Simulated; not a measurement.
Species: Yb3+. Configuration: [Xe] 4f13 (the NIST ground configuration).

All-electron calculation, Dirac Kohn-Sham, PW91, spin-unpolarised, spherical densities, finite nucleus; open shells fill j = l - 1/2 first; Fermi nuclear charge, rms radius 5.3108 fm. Program: a radial shooting solver on a logarithmic mesh with Libxc functionals.

Energy parts (eV):
part                      energy
total                 -382976.90
kinetic                425350.79
electron-nucleus      -948697.94
Hartree                148400.33
exchange-correlation    -8030.08

Orbitals (lengths in bohr, moments of r in powers of bohr; r(max) is where P^2 peaks):
1s1/2: occ. 2; eigenvalue (eV) -61188.79; <r> 0.01966; <1/r> 80.61; <r^2> 0.0005300; r(max) 0.01237
2s1/2: occ. 2; eigenvalue (eV) -10389.27; <r> 0.08275; <1/r> 19.46; <r^2> 0.008153; r(max) 0.07077
2p1/2: occ. 2; eigenvalue (eV) -9912.840; <r> 0.06872; <1/r> 19.44; <r^2> 0.005859; r(max) 0.05296
2p3/2: occ. 4; eigenvalue (eV) -8865.573; <r> 0.07622; <1/r> 16.69; <r^2> 0.007071; r(max) 0.05938
3s1/2: occ. 2; eigenvalue (eV) -2368.264; <r> 0.2163; <1/r> 7.134; <r^2> 0.05360; r(max) 0.1997
3p1/2: occ. 2; eigenvalue (eV) -2157.632; <r> 0.2061; <1/r> 7.051; <r^2> 0.04945; r(max) 0.1874
3p3/2: occ. 4; eigenvalue (eV) -1935.378; <r> 0.2201; <1/r> 6.345; <r^2> 0.05620; r(max) 0.2008
3d3/2: occ. 4; eigenvalue (eV) -1576.191; <r> 0.1935; <1/r> 6.233; <r^2> 0.04401; r(max) 0.1581
3d5/2: occ. 6; eigenvalue (eV) -1527.636; <r> 0.1978; <1/r> 6.063; <r^2> 0.04588; r(max) 0.1618
4s1/2: occ. 2; eigenvalue (eV) -493.2150; <r> 0.4875; <1/r> 2.987; <r^2> 0.2686; r(max) 0.4555
4p1/2: occ. 2; eigenvalue (eV) -407.9023; <r> 0.4952; <1/r> 2.878; <r^2> 0.2794; r(max) 0.4567
4p3/2: occ. 4; eigenvalue (eV) -357.4625; <r> 0.5274; <1/r> 2.633; <r^2> 0.3167; r(max) 0.4851
4d3/2: occ. 4; eigenvalue (eV) -216.9713; <r> 0.5521; <1/r> 2.412; <r^2> 0.3541; r(max) 0.4856
4d5/2: occ. 6; eigenvalue (eV) -207.7675; <r> 0.5635; <1/r> 2.351; <r^2> 0.3688; r(max) 0.4947
5s1/2: occ. 2; eigenvalue (eV) -85.6866; <r> 1.187; <1/r> 1.126; <r^2> 1.584; r(max) 1.063
5p1/2: occ. 2; eigenvalue (eV) -61.9139; <r> 1.321; <1/r> 0.9990; <r^2> 1.978; r(max) 1.153
5p3/2: occ. 4; eigenvalue (eV) -55.2489; <r> 1.422; <1/r> 0.9162; <r^2> 2.290; r(max) 1.238
4f5/2: occ. 6; eigenvalue (eV) -36.7863; <r> 0.7253; <1/r> 1.807; <r^2> 0.6873; r(max) 0.4777
4f7/2: occ. 7; eigenvalue (eV) -35.3888; <r> 0.7390; <1/r> 1.778; <r^2> 0.7162; r(max) 0.4830
5d3/2: occ. 0; eigenvalue (eV) -25.5008; <r> 2.033; <1/r> 0.6272; <r^2> 4.778; r(max) 1.650
5d5/2: occ. 0; eigenvalue (eV) -24.9371; <r> 2.078; <1/r> 0.6120; <r^2> 4.985; r(max) 1.690
6s1/2: occ. 0; eigenvalue (eV) -24.4500; <r> 2.885; <1/r> 0.4416; <r^2> 9.244; r(max) 2.685

The highest occupied level is 4f7/2 at -35.389 eV. The density falls to 0.001 e/bohr^3 at r = 3.09 bohr.

Time and hardware: the calculation behind this took 0.22 s on one thread (processor not recorded).
